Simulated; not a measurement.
`OB(O)[O][Zn][F]` + `CF` → `F[CH2][Zn][F]` + `OB(O)O`  (formal exchange of groups at a Zn–O bond)

Computed with an electronic-structure code on PBE0-D4/def2-TZVP structures; ΔE is electronic, products minus reactants. CCSD(T)/CBS is the MP2 limit (def2-TZVPP, def2-QZVPP) plus CCSD(T) − MP2 in def2-TZVPP, frozen cores. This one scheme is used for every species. DFT in def2-TZVPP. B3LYP here is the variant with VWN-RPA as its local correlation; programs differ in this. Scalar relativity is left out up to krypton. One conformer a species, not always the lowest.

```tsv
level	ΔE (kJ/mol)	difference from CCSD(T)/CBS
PBE-D4	37.9	-23.7
r2SCAN-D4	50.7	-10.9
PBE0-D4	46.3	-15.3
B3LYP-D4	48.9	-12.7
ωB97X-V	55.2	-6.4
ωB97M-V	49.7	-11.9
B2PLYP	55.3	-6.3
PBE	36.4	-25.2
r2SCAN	50.3	-11.3
PBE0	44.9	-16.7
B3LYP	46.5	-15.1
HF/def2-TZVPP	76.5	14.9
MP2/def2-TZVPP	62.3	0.7
SCS-MP2/def2-TZVPP	66.3	4.7
CCSD/def2-TZVPP	64.5	2.9
CCSD(T)/def2-TZVPP	63.3	1.7
HF/def2-QZVPP	80.5	18.9
MP2/def2-QZVPP	62.7	1.1
SCS-MP2/def2-QZVPP	66.7	5.1
HF/CBS(def2)	81.0	19.4
MP2/CBS(def2)	60.6	-1.0
CCSD/CBS(def2)	62.7	1.1
CCSD(T)/CBS	61.6	0
```

Largest T1 diagnostic among the species: 0.016.

From PBE to PBE0 (25 % exact exchange), in def2-TZVPP and without D4, ΔE moves by +8.5 kJ/mol. In def2-TZVPP, CCSD(T) changes the Hartree–Fock value by −13.2 kJ/mol (the triples alone add −1.2 kJ/mol) and MP2 by −14.2 kJ/mol.

Wall times of runs on species here (5 to 8 atoms): PBE-D4/def2-TZVPP single point (4 runs), 0.7 to 3 s each; PBE0-D4/def2-TZVP vibrational analysis (3 runs), 7.5 s to 2.6 min each. They ran on 2 to 4 threads of various AMD EPYC and Arm Neoverse processors (where recorded). Some hosts were shared, so the times are rough. The program was a development build.
